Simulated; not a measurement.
Reactions of C₃H₇BS (`BC=C(C)S`).

Program: an electronic-structure code. Geometries: PBE0-D4/def2-TZVP. ΔE: electronic, gas phase. CCSD(T)/CBS adds triple-zeta CCSD(T) − MP2 to the extrapolated MP2 energy (def2 sets, frozen cores). This one scheme is used for every species, atoms too. Double bonds are as drawn, so ΔE can hold a change between cis and trans. Functionals use def2-TZVPP. Open shells (•) are unrestricted, without spin–orbit coupling. Spin–orbit coupling would lower the free atoms: a little for B, C, S. For Se outer-core shells are correlated without core-valence functions, so the limit isn't a true one: a few kJ/mol of doubt a bond, and 10 to 20 or more in all where bonds break to atoms. Scalar relativity is left out up to krypton. One conformer a species, not always the lowest. Close contacts that the SMILES don't draw, and that count in the energies: S···B 2.24 Å in `CBC(C)=S`.

```json
{"reaction": "`B/C=C(\\C)S` → `SC1CBC1`", "CCSD(T)/CBS(def2) (eV)": "0.26"}
{"reaction": "`B/C=C(\\C)S` + H₂Se → `C/C(S)=C\\[SeH]` + BH₃", "CCSD(T)/CBS(def2) (eV)": "0.90"}
{"reaction": "`B/C=C(\\C)S` → `CB(C)C=S`", "CCSD(T)/CBS(def2) (eV)": "-0.57"}
{"reaction": "`B/C=C(\\C)S` → `BCC(C)=S`", "CCSD(T)/CBS(def2) (eV)": "0.15"}
{"reaction": "`B/C=C(\\C)S` + H₂O → `B/C=C(\\C)O` + H₂S", "CCSD(T)/CBS(def2) (eV)": "?"}
{"reaction": "`B/C=C(\\C)S` + H₂O → `C/C(S)=C/O` + BH₃", "CCSD(T)/CBS(def2) (eV)": "?"}
{"reaction": "`B/C=C(\\C)S` → `CBC(C)=S`", "CCSD(T)/CBS(def2) (eV)": "-0.38"}
{"reaction": "`B/C=C(\\C)S` → B• + 3 C• + 7 H• + S•", "CCSD(T)/CBS(def2) (eV)": "?"}
{"reaction": "`B/C=C(\\C)S` + H–F → `B/C=C(/C)F` + H₂S", "CCSD(T)/CBS(def2) (eV)": "0.32"}
```

Fill in the missing values. (An estimate is asked.)

The program gave: `B/C=C(\C)S` + H₂O → `B/C=C(\C)O` + H₂S: +0.11 eV; `B/C=C(\C)S` + H₂O → `C/C(S)=C/O` + BH₃: +1.19 eV; `B/C=C(\C)S` → B• + 3 C• + 7 H• + S•: +47.59 eV.

Largest T1 diagnostic: 0.018, for `CBC(C)=S`.

Wall times of runs on species here (2 to 12 atoms): PBE0-D4/def2-TZVPP single point (14 runs), 0.15 to 5.5 s each; PBE0-D4/def2-TZVP vibrational analysis (7 runs), 0.8 s to 5 min each; PBE0-D4/def2-TZVP relaxation (14 runs), 0.6 s to 3.9 min each; CCSD(T)/def2-TZVPP single point (14 runs), 0.25 s to 4.4 min each. They ran on 2 to 4 threads of various AMD EPYC, Arm Neoverse and Intel Xeon processors (where recorded). Some hosts were shared with other jobs. The program was a development build.
